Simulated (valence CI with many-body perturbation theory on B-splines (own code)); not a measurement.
**Which ion has this spectrum?**

A relativistic CI+MBPT calculation for an atom or ion with 74 electrons gives these levels (cm⁻¹):

```csv
J,Parity,E,g
4,even,0,1.22
2,even,20078,1.23
0,even,72723,
3,even,348937,1.32
4,even,351454,1.19
1,even,361825,1.22
5,even,375080,1.13
6,even,377824,1.10
2,even,391938,1.01
3,even,396747,1.07
0,even,414899,
1,even,430731,1.29
4,even,435645,1.06
2,even,436619,1.12
```

The energies are calculated, and their last digits are not significant.

(1) Which is it?
A. Mc41+
B. Og44+
C. Cn38+
D. Nh39+

## Answers

(1) A. Mc41+, ground level (5d3/2^4 5d5/2^2) J=4.

Cost: the calculation behind this took 38 min of wall time on one thread of Intel Xeon at 2.3 GHz. The host was shared with other jobs.
